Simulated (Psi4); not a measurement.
O$_{4}$Os, triplet (typed; the unrestricted solution is spin-contaminated), at a GFN2-xTB geometry (such geometries of metal compounds can be far from the true shape) (the triplet is an excited state: the ground state of OsO4 is a closed-shell singlet) (core potentials on Os).

Psi4 was given this input:
```
memory 2 GB

molecule mol {
0 3
  Os   -0.000000   -0.000000   -0.000000
  O     1.255627    0.854038   -0.685662
  O     0.906933   -1.043438    0.929958
  O    -1.138647   -1.092528   -0.534769
  O    -1.023913    1.281929    0.290473
}

set basis def2-svp
set reference uhf

energy('scf')
print_variables()
```

Estimate the <S^2> that HF/def2-SVP run with Psi4 returns for this input.

2.367

Estimate the nuclear repulsion energy that HF/def2-SVP returns for this input.

238.3715 Eh

Predict the dipole moment from HF/def2-SVP.

2.15 D (the nuclei form a flattened tetrahedron, whose symmetry allows no dipole; this one arises because the UHF solution breaks that symmetry)

What is the computed total energy (HF/def2-SVP)?

-388.7814 Eh

These values belong to the state on which the SCF converged, which isn't shown to be the lowest.
